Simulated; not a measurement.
# What each rung costs, and what it gives

Saddle point of CH10OSi2, closed shell (CH₆OSi ([CH3][O][SiH3]) + SiH₄ → Si₂H₆ ([SiH3][SiH3]) + CH₄O ([CH3][OH]); bonds formed: Si1–Si8, O2–H7; bonds broken: Si1–O2, H7–Si8), PBE0-D4/def2-TZVP structure:

```xyz
14
angstrom
Si -0.8447 0.2430 0.9290
O 0.9016 -0.0092 0.4538
C 1.7009 -1.1313 0.8745
H -0.4649 0.0227 2.3651
H -1.5312 1.5606 0.9601
H -1.7134 -0.9059 0.5826
H 0.6240 0.1290 -0.5638
Si -0.8858 0.9117 -1.7750
H 2.7391 -0.9200 0.6282
H 1.3633 -2.0398 0.3735
H 1.5845 -1.2318 1.9518
H -2.3693 0.7088 -1.7602
H -0.4230 0.2789 -3.0575
H -0.6810 2.3835 -1.9619
```

Barriers are electronic and count from the start structure reached by relaxing down the imaginary mode.

Computed with an electronic-structure code (basis: as named in each row); correlated methods freeze the cores. B3LYP uses VWN-RPA correlation. Extrapolation: Hartree–Fock as exp(−7.88 √X), correlation as X^−2.97.

Times are rough, for one single point on 8 threads of a shared host (Arm Neoverse V1).

The estimate by CCSD(T) at an estimated basis limit (MP2 extrapolated from triple and quadruple zeta, plus CCSD(T) − MP2 in triple zeta) is 249.4 kJ/mol.

```
      method       basis  time (s)  barrier (kJ/mol)  method less estimate
          HF      STO-3G   under 1             378.7                 129.2
      PBE-D4      STO-3G   under 1             204.6                 -44.9
       SPW92    def2-SVP   under 1             159.6                 -89.9
    B3LYP-D4       6-31G   under 1             187.1                 -62.3
      PBE-D4    def2-SVP   under 1             192.0                 -57.4
     PBE0-D4    def2-SVP   under 1             214.4                 -35.0
       SPW92  def2-TZVPP   under 1             167.3                 -82.1
      PBE-D4  def2-TZVPP         1             195.9                 -53.5
     BLYP-D4  def2-TZVPP         1             228.7                 -20.7
    B3LYP-D4  def2-TZVPP         2             244.3                  -5.2
    BHLYP-D4  def2-TZVPP         2             270.9                  21.5
     PBE0-D4  def2-TZVPP         2             218.0                 -31.5
CAM-B3LYP-D4  def2-TZVPP         2             255.5                   6.1
     wB97M-V    def2-SVP         3             237.0                 -12.4
   r2SCAN-D4  def2-TZVPP         3             224.0                 -25.4
     CCSD(T)    def2-SVP         3             265.1                  15.7
  r2SCAN0-D4  def2-TZVPP         3             236.4                 -13.1
    PBE-QIDH  def2-TZVPP         4             240.7                  -8.7
  RPA on PBE  def2-TZVPP         4             255.3                   5.9
      B2PLYP  def2-TZVPP         4             253.4                   4.0
     wB97X-V  def2-TZVPP         5             251.2                   1.8
     wB97M-V  def2-TZVPP         6             243.7                  -5.7
      B97M-V  def2-TZVPP         6             237.4                 -12.0
         MP2  def2-QZVPP        17             252.2                   2.8
     CCSD(T)  def2-TZVPP       110             251.2                   1.8
```

All methods are single points on the PBE0-D4 structures.

T1 diagnostic: at most 0.013.

Labels in which every atom is bracketed show which atoms are joined, not bond orders.
